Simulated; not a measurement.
The numbers below are computed, except where a source is named.
S4+, configuration [Ne] 3s2 (the NIST ground configuration).

Code: a radial shooting solver on a logarithmic mesh with Libxc functionals. Model: non-relativistic Kohn-Sham, PBE, spin-unpolarised, spherical densities, point nucleus.

Energy parts (Ry):
| part | energy |
|---|---|
| total | -787.38257 |
| kinetic | 786.56016 |
| electron-nucleus | -1821.34312 |
| Hartree | 295.05899 |
| exchange-correlation | -47.65860 |

Orbitals (lengths in bohr, moments of r in powers of bohr; <r^-3> diverges for s and p1/2; r(90%) holds 90 % of the orbital's charge):
[
 {"orbital": "1s", "occ.": "2", "eigenvalue (Ry)": "-180.7778", "<r^2>": "0.01272", "r(90%)": "0.174", "<r>": "0.09728", "<r^-3>": "-"},
 {"orbital": "2s", "occ.": "2", "eigenvalue (Ry)": "-19.83070", "<r^2>": "0.2728", "r(90%)": "0.750", "<r>": "0.4791", "<r^-3>": "-"},
 {"orbital": "2p", "occ.": "6", "eigenvalue (Ry)": "-15.88618", "<r^2>": "0.2416", "r(90%)": "0.732", "<r>": "0.4402", "<r^-3>": "81.22"},
 {"orbital": "3s", "occ.": "2", "eigenvalue (Ry)": "-4.83215", "<r^2>": "2.464", "r(90%)": "2.17", "<r>": "1.471", "<r^-3>": "-"},
 {"orbital": "3p", "occ.": "0", "eigenvalue (Ry)": "-3.92833", "<r^2>": "2.868", "r(90%)": "2.36", "<r>": "1.578", "<r^-3>": "9.733"},
 {"orbital": "4s", "occ.": "0", "eigenvalue (Ry)": "-2.00758", "<r^2>": "11.16", "r(90%)": "4.48", "<r>": "3.150", "<r^-3>": "-"}
]

The highest occupied level is 3s at -65.745 eV. Summed over all electrons, <r^2> = 6.949 bohr^2, which gives a Langevin (diamagnetic) susceptibility term of -5.5 x 10^-6 cm^3/mol.

Cost: the run behind this took 0.05 s on one thread (processor not recorded).
